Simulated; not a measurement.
Program: an electronic-structure code.

Input file:

```yaml
crystal:
  periodic: [false, false, false]
  atoms:
    - { symbol: Zn, position_ang: [-0.011591, 0.014048, -0.034871] }
    - { symbol: H, position_ang: [-0.152224, 1.558406, -0.211791] }
    - { symbol: H, position_ang: [0.151627, -1.426321, 0.259151] }
basis:
  gaussian: { orbitals: def2-TZVP }
hamiltonian:
  xc: pbe
  dispersion: d4
md:
  timestep: 50.0
  n_steps: 25
  ensemble: nve_milne
  temperature: 300.0
  initial_velocities: maxwell_boltzmann
  seed: 251342
```

Command:

```bash
$ dft run input.yaml --threads 1 --pin off --max-ram 2048MiB --backend cpu --events-out ev --progress --plain --runs-dir out
```

Task: What happens when this is run, and what is wrong with the input?

Result: The time step is many times too long. The program accepted the input, but its numbers aren't properties of this system. The run went to its last step.

```
md step     0: t =     0.00 fs  T =   300.0 K  F+E_penalty+E_count = -48444.09894298 eV  E_kin = 0.038778 eV  conserved = -48444.06016498 eV  (23 SCF iters)
[... lines left out ...]
Total energy: -48437.54797488 eV, -1780.0470559277 hartree
Atom 0 at    -0.785834   -10.301017    -5.750020 Å, force     0.000000    -0.000000     0.000000 eV/Å
Atom 1 at    32.548334   869.941287   350.196555 Å, force    -0.000000    -0.000000    -0.000000 eV/Å
Atom 2 at    17.669319  -200.762637    20.541702 Å, force    -0.000000     0.000000    -0.000000 eV/Å
Dipole moment:    -1.145231   -15.155418    -8.427873 e Å
```

Timing: the PBE-D4/def2-TZVP dynamics run behind this (3 atoms in its input) needed 15 s of wall time on one thread of Intel Xeon Platinum 8259CL (Skylake/Cascade Lake), with a peak memory of 0.12 GiB. The host was shared, and the program was a development build.
